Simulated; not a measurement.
Coulomb parameter of the 5f shell of the mendelevium ion Md+ in the model configuration [Rn] 5f11 7s1 7p2, as a second difference U = [E(n + 0.25) + E(n - 0.25) - 2 E(n)] / (0.25)^2 with all orbitals relaxed. "Bare": the charge of the atom changes with n. "Screened": the 7p shell takes up the change at fixed total charge, which measures U(5f,5f) + U(7p,7p) - 2 U(5f,7p). Method: scalar-relativistic Kohn-Sham, BLYP, spin-unpolarised, spherical densities, point nucleus; computed with a radial shooting solver on a logarithmic mesh with Libxc functionals.

case                      configuration  E - E(n) (eV)
start                 [Rn] 5f11 7s1 7p2          0.000
bare +0.25         [Rn] 5f11.25 7s1 7p2         -6.603
bare -0.25         [Rn] 5f10.75 7s1 7p2          7.520
screened +0.25  [Rn] 5f11.25 7s1 7p1.75         -4.850
screened -0.25  [Rn] 5f10.75 7s1 7p2.25          5.295

U(bare) = 14.669 eV, U(screened by 7p) = 7.128 eV, against the Slater integral F0(5f,5f) = 24.594 eV with frozen orbitals.

Run times: 5 timed runs behind this needed 0.34 to 0.35 s of wall time each (median 0.35 s), on one thread (processor not recorded).
